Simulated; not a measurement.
The numbers below are computed, except where a source is named.
Os3+, configuration [Kr] 4d10 4f14 5s1 5p6 5d6 (not the ground configuration).

Code: a radial shooting solver on a logarithmic mesh with Libxc functionals. Model: Dirac Kohn-Sham, exchange-only B88, spin-unpolarised, spherical densities, finite nucleus; open shells fill j = l - 1/2 first; Fermi nuclear charge, rms radius 5.4126 fm.

Energy parts (eV):
part                   energy
total              -469952.01
kinetic             533273.92
electron-nucleus  -1174997.96
Hartree             180932.36
exchange             -9160.32

Orbitals (lengths in bohr, moments of r in powers of bohr; <r^-3> diverges for s and p1/2; r(max) is where P^2 peaks):
orbital,occ.,eigenvalue (eV),<1/r>,<r^-3>,r(max),<r>,small-component weight
1s1/2,2,-73777.66,90.41,-,0.01103,0.01774,8.26e-02
2s1/2,2,-12868.56,22.09,-,0.06360,0.07426,1.88e-02
2p1/2,2,-12325.63,22.06,-,0.04709,0.06130,1.89e-02
2p3/2,4,-10793.95,18.32,17920,0.05415,0.06949,1.69e-02
3s1/2,2,-3020.054,8.111,-,0.1790,0.1934,6.22e-03
3p1/2,2,-2776.411,8.027,-,0.1674,0.1835,6.17e-03
3p3/2,4,-2442.413,7.056,4098,0.1818,0.1986,5.61e-03
3d3/2,4,-2032.978,6.951,711.7,0.1421,0.1734,5.50e-03
3d5/2,6,-1960.618,6.725,599.3,0.1460,0.1781,5.34e-03
4s1/2,2,-663.6128,3.418,-,0.4053,0.4317,2.07e-03
4p1/2,2,-561.2455,3.309,-,0.4043,0.4356,1.98e-03
4p3/2,4,-482.7539,2.971,964.4,0.4344,0.4692,1.77e-03
4d3/2,4,-314.4642,2.761,148.2,0.4294,0.4823,1.57e-03
4d5/2,6,-299.9188,2.681,122.1,0.4388,0.4935,1.51e-03
5s1/2,1,-123.3680,1.361,-,0.9112,0.9990,4.97e-04
5p1/2,2,-91.3825,1.237,-,0.9688,1.085,4.21e-04
4f5/2,6,-86.7809,2.264,23.73,0.4029,0.5497,1.13e-03
4f7/2,8,-83.9594,2.232,22.59,0.4077,0.5576,1.10e-03
5p3/2,4,-78.6769,1.119,153.9,1.048,1.179,3.61e-04
5d3/2,4,-35.9208,0.8314,13.96,1.285,1.561,2.06e-04
5d5/2,2,-34.5849,0.8058,11.27,1.321,1.606,1.95e-04
6s1/2,0,-30.0773,0.5230,-,2.216,2.451,9.23e-05
6p1/2,0,-22.9437,0.4477,-,2.550,2.843,6.94e-05
6p3/2,0,-21.2162,0.4155,21.44,2.753,3.049,6.19e-05

The highest occupied level is 5d5/2 at -34.585 eV. The electron density at the nucleus is 1.675e+06 e/bohr^3. Summed over all electrons, <r^2> = 37.97 bohr^2, which gives a Langevin (diamagnetic) susceptibility term of -30.1 x 10^-6 cm^3/mol.

Timing: the run behind this took 0.18 s (wall time) on one thread (processor not recorded).
